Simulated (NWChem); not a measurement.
|  | SMILES | formula | geometry optimised at |
|---|---|---|---|
| A | C1(=O)[C@H](CC1)F | C4H5FO | B3LYP/6-31G* (spherical d) |
| B | N[Si]Br | SiNH2Br, singlet | B3LYP/6-31G* (spherical d) |
| C | BrC(=C)C | C3H5Br | PBE0/def2-SVP |
| D | C(#C)/C=C/C#N | C5H3N | PBE-D3(BJ)/def2-SVP |

Task: Rank by dipole moment, lowest first, as NWChem gives it at B3LYP/def2-SVP. Flexible species stand in one conformer each, which need not be the lowest.

Result: C (1.48 D), B (3.09 D), A (3.40 D), D (4.02 D)
